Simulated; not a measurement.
Reactions of `C[C](=O)[AlH][GaH2]`.

Calculated with an electronic-structure code (gas phase, PBE0-D4/def2-TZVP geometries, no zero-point term in ΔE). CBS: MP2 limit from def2 TZ/QZ plus the TZ coupled-cluster correction, frozen cores. This one scheme is used for every species, atoms too. For atomizations the MP2-based limit and the directly extrapolated one differ by several kJ/mol either way, and by 10 to 25 for some Ge, Se and Sn compounds, so smaller differences from it don't rank the levels. Functionals use def2-TZVPP. No spin–orbit coupling; open shells (•) take unrestricted orbitals. Spin–orbit coupling would lower the free atoms: a little for Al, C, O; clearly for Ga. For Ga outer-core shells are correlated without core-valence functions, so the limit isn't a true one: a few kJ/mol of doubt a bond, and 10 to 20 or more in all where bonds break to atoms. Scalar relativity is left out up to krypton. Each species was taken in one conformer, which may not be the lowest. Close contacts that the SMILES don't draw, and that count in the energies: Ga···O 2.19 Å in `C[C](=O)[AlH][GaH2]`; Ga···O 2.22 Å in `CO[CH2][AlH][GaH2]`.

```
                                                             reaction  CCSD(T)/CBS(def2) (kcal/mol)
        `C[C](=O)[AlH][GaH2]` + `COC` → `CO[CH2][AlH][GaH2]` + `CC=O`                           0.9
                 `C[C](=O)[AlH][GaH2]` → Al• + 2 C• + Ga• + 6 H• + O•                         871.4
`C[C](=O)[AlH][GaH2]` + `C[SiH3]` → `[SiH3][CH2][AlH][GaH2]` + `CC=O`                             ?
          `C[C](=O)[AlH][GaH2]` + `CF` → `F[CH2][AlH][GaH2]` + `CC=O`                           7.3
            `C[C](=O)[AlH][GaH2]` + NH₃ → `[NH2][AlH][GaH2]` + `CC=O`                         -20.9
    `C[C](=O)[AlH][GaH2]` + `C[SiH3]` → `C[SiH2][AlH][GaH2]` + `CC=O`                             ?
```

Fill in the missing values. (Estimate.)

The program gave: `C[C](=O)[AlH][GaH2]` + `C[SiH3]` → `[SiH3][CH2][AlH][GaH2]` + `CC=O`: -1.3 kcal/mol; `C[C](=O)[AlH][GaH2]` + `C[SiH3]` → `C[SiH2][AlH][GaH2]` + `CC=O`: +1.8 kcal/mol.

Largest T1 diagnostic: 0.018, for Al•.

Wall times of runs on species here (4 to 13 atoms): PBE0-D4/def2-TZVPP single point (11 runs), 0.46 to 3.5 s each on 2 to 4 threads, plus one NVIDIA H100 GPU for one of the runs; PBE0-D4/def2-TZVP vibrational analysis (11 runs), 7.5 s to 3.3 min each on 2 to 4 threads, plus one NVIDIA H100 GPU for one of the runs. They ran on various AMD EPYC, Arm Neoverse and Intel Xeon processors (where recorded). Some hosts and some GPUs were shared with other jobs. The program was a development build.
